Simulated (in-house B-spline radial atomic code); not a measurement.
Orbital energies and mean radii along the 71-electron series, configuration [Xe] 4f14 5d3. The effective charge is n√(-2ε), a non-relativistic measure. Computed with an all-electron radial atomic-structure program (B-spline basis): non-relativistic Hartree-Fock, average of the configuration, point nuclei.

For ions that NIST doesn't list, the configuration is carried over from the isoelectronic series.

This level leaves out relativity, spin-orbit splitting included, which matters for heavy ions.

```
  ion    Z  energy of 4f (Eh)  mean radius of 4f (bohr)  energy of 5p (Eh)  mean radius of 5p (bohr)  energy of 3d (Eh)  mean radius of 3d (bohr)  energy of 4s (Eh)  mean radius of 4s (bohr)  effective charge of 4f
Bh36+  107            -74.402                    0.2626            -50.143                   0.55695            -250.89                   0.11756            -109.65                   0.29633                  48.794
Hs37+  108            -77.682                   0.25863            -52.292                   0.54813            -258.31                   0.11627            -113.47                   0.29275                  49.858
Mt38+  109            -81.026                   0.25478            -54.482                    0.5396            -265.84                   0.11502            -117.36                   0.28925                   50.92
Ds39+  110            -84.434                   0.25104            -56.712                   0.53134            -273.49                   0.11379            -121.31                   0.28584                   51.98
Rg40+  111                  ?                         ?                  ?                         ?                  ?                         ?                  ?                         ?                       ?
Cn41+  112            -91.442                   0.24391            -61.295                    0.5156            -289.13                    0.1114            -129.41                   0.27924                  54.094
Fl43+  114            -98.705                   0.23719            -66.041                    0.5008            -305.21                   0.10912            -137.76                   0.27293                  56.201
Mc44+  115                  ?                         ?                  ?                         ?                  ?                         ?                  ?                         ?                       ?
Lv45+  116            -106.22                   0.23085             -70.95                   0.48687            -321.74                   0.10692            -146.37                    0.2669                  58.302
Ts46+  117                  ?                         ?                  ?                         ?                  ?                         ?                  ?                         ?                       ?
Og47+  118            -113.99                   0.22485            -76.021                   0.47371            -338.73                   0.10481            -155.22                   0.26112                  60.397
```

Question: Fill in the row of Rg40+.

Answer: energy of 4f (Eh): -87.906; mean radius of 4f (bohr): 0.24742; energy of 5p (Eh): -58.983; mean radius of 5p (bohr): 0.52335; energy of 3d (Eh): -281.25; mean radius of 3d (bohr): 0.11258; energy of 4s (Eh): -125.33; mean radius of 4s (bohr): 0.2825; effective charge of 4f: 53.038.

Question: Fill in the row of Mc44+.

Answer: energy of 4f (Eh): -102.43; mean radius of 4f (bohr): 0.23398; energy of 5p (Eh): -68.475; mean radius of 5p (bohr): 0.49373; energy of 3d (Eh): -313.42; mean radius of 3d (bohr): 0.10801; energy of 4s (Eh): -142.03; mean radius of 4s (bohr): 0.26988; effective charge of 4f: 57.252.

Question: Fill in the row of Ts46+.

Answer: energy of 4f (Eh): -110.08; mean radius of 4f (bohr): 0.22781; energy of 5p (Eh): -73.465; mean radius of 5p (bohr): 0.4802; energy of 3d (Eh): -330.18; mean radius of 3d (bohr): 0.10586; energy of 4s (Eh): -150.76; mean radius of 4s (bohr): 0.26398; effective charge of 4f: 59.35.

Question: How does the screening of 4f change?

Answer: Z less the effective charge goes from 58.21 at Z = 107 to 57.60 at Z = 118.

Timing: 11 timed runs behind this needed 0.07 to 0.12 s of wall time each (median 0.11 s), on one thread (processor not recorded).
